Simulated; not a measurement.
Consider the redistribution: `COBC=O` + `[SiH3][O][Ga]([Cl])[Cl]` → `O=CBO[SiH3]` + `C[O][Ga]([Cl])[Cl]`.

Gas-phase electronic energies from the program, PBE0-D4/def2-TZVP geometries. CCSD(T)/CBS is the MP2 limit (def2-TZVPP, def2-QZVPP) plus CCSD(T) − MP2 in def2-TZVPP, frozen cores. For Ga outer-core shells are correlated without core-valence functions, which leaves a few kJ/mol of doubt a bond. Scalar relativity is left out up to krypton. Each species was taken in one conformer, which may not be the lowest.

```json
{"species": "`COBC=O`", "MP2/def2-SVP energy (Eh)": "-253.58882"}
{"species": "`[SiH3][O][Ga]([Cl])[Cl]`", "MP2/def2-SVP energy (Eh)": "-3208.04647"}
{"species": "`O=CBO[SiH3]`", "MP2/def2-SVP energy (Eh)": "-504.59361"}
{"species": "`C[O][Ga]([Cl])[Cl]`", "MP2/def2-SVP energy (Eh)": "-2957.03399"}
```

Problem. Work out ΔE.

Solution. ΔE = (-504.59361) + (-2957.03399) − (-253.58882) − (-3208.04647) = 0.00769 Eh = +0.21 eV. CCSD(T)/CBS gives +0.22 eV.

Largest T1 diagnostic among the species: 0.015.

Leaving LDA and LC-ωPBE aside and taking each functional with its dispersion term where it has one, the values, not all of them listed here, spread over 0.09 eV, from revPBE-D4 to BHLYP-D4. LDA lies −0.07 eV from PBE without D4. The D4 term adds −0.04 eV with B3LYP and −0.02 eV with PBE0; it sums over pairs of atoms, weighted by their polarisabilities, and B3LYP, whose exchange is more repulsive, gets the larger term. In def2-TZVPP, CCSD(T) changes the Hartree–Fock value by −0.11 eV (the triples alone add −0.02 eV) and MP2 changes it by −0.12 eV.

B3LYP here is the variant with VWN-RPA as its local correlation; programs differ in this.

Wall times of runs on species here (8 to 10 atoms): revPBE-D4/def2-TZVPP single point (4 runs), 1.8 to 2.8 s each; PBE0-D4/def2-TZVPP single point (4 runs), 2.2 to 4.5 s each; MP2/def2-QZVPP single point (4 runs), 18 to 30 s each; PBE0-D4/def2-TZVP vibrational analysis (4 runs), 1.9 to 2.7 min each. They ran on 2 to 4 threads of Arm Neoverse V1 or Intel Xeon Platinum 8259CL (where recorded). Some hosts were shared, so the times are rough. The program was a development build.
